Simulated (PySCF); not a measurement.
**Computed properties of Ga2(mu-Cl)2(F)4 (Cl₂F₄Ga₂), SMILES [F][Ga]([F])[Cl].[F][Ga]([F])[Cl] (of the two monomers; the molecule is their bridged dimer), neutral, multiplicity 1**

Ga2(mu-Cl)2(F)4 (Cl₂F₄Ga₂), SMILES [F][Ga]([F])[Cl].[F][Ga]([F])[Cl] (of the two monomers; the molecule is their bridged dimer), neutral, multiplicity 1. Coordinates come from a PBE0-D3(BJ)/def2-SVP optimisation. The isomer is the one that the SMILES or the coordinates give; other isomers of the formula were not compared. One conformer was computed; it need not be the lowest. All values are computed for the isolated molecule unless a solvent is named; none is compared with measurement here.

**Structure.** The optimised structure has D2h symmetry. All 18 harmonic modes at PBE0-D3(BJ)/def2-SVP (PySCF) are real, so it is a minimum.

**Vibrations.** The strongest infrared lines (harmonic, unscaled, degenerate partners summed) lie at 776 cm⁻¹ (134 km/mol, F 70 %, Ga 30 %), 695 cm⁻¹ (117 km/mol, F 90 %, Ga 10 %), 346 cm⁻¹ (112 km/mol, Cl 56 %, Ga 42 %). The softest mode is at 26 cm⁻¹ and the zero-point energy is 7.9 kcal/mol.

**Electronic structure.** r2SCAN/def2-TZVP (PySCF) places the frontier levels at -9.83 and -2.88 eV, a gap of 6.95 eV, and gives a dipole moment of 0.00 D.

**Excitations.** TDA-M06-2X/def2-SVPD (PySCF) has S1 at 8.01 eV (155 nm, f = 0.000, dark); the most intense of the 6 singlets computed lies at 8.61 eV (f = 0.21). T1 (TDA) is at 7.65 eV, 0.36 eV under S1. No vertical singlet excitation falls in the visible range (under 3.1 eV).

**NMR.** GIAO shifts at B3LYP/pcSseg-1 (PySCF) (non-relativistic, atoms alike by connectivity averaged): ¹⁹F at -171.3 ppm against CFCl3. Without spin–orbit terms, shifts of atoms bonded to Cl or Br come out too high.
